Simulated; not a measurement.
Consider the redistribution: `OC([SiH3])O[SiH3]` + `CC(C)BCl` → `CC([SiH3])BCl` + `CC(O)O[SiH3]`.

Calculated with an electronic-structure code (gas phase, PBE0-D4/def2-TZVP geometries, no zero-point term in ΔE). CBS: MP2 limit from def2 TZ/QZ plus the TZ coupled-cluster correction, frozen cores. Functionals use def2-TZVPP. Each species was taken in one conformer, which may not be the lowest.

| level | ΔE (kJ/mol) |
| --- | --- |
| ωB97X-V | -51.9 |
| ωB97M-V | -53.4 |
| MP2/def2-TZVPP | -56.9 |
| CCSD(T)/def2-TZVPP | -53.6 |

Problem. What does CCSD(T)/CBS give? (Best estimate.)

Solution. Computed: -54.1 kJ/mol. The listed levels differ from it by 2.2, 0.7, -2.8, 0.5 kJ/mol.

Largest T1 diagnostic among the species: 0.013.

From PBE to PBE0 (25 % exact exchange), in def2-TZVPP and without D4, ΔE moves by −4.0 kJ/mol.

CCSD(T)/CBS has its own doubt, a few kJ/mol and more with outer-core shells, so smaller differences from it don't rank the levels.

Wall-clock times of runs on species here: CCSD(T)/def2-TZVPP single point (4 runs), 3.2 to 5.6 min each. They ran on 4 threads of various Arm Neoverse and Intel Xeon processors. Shared hosts; development build.
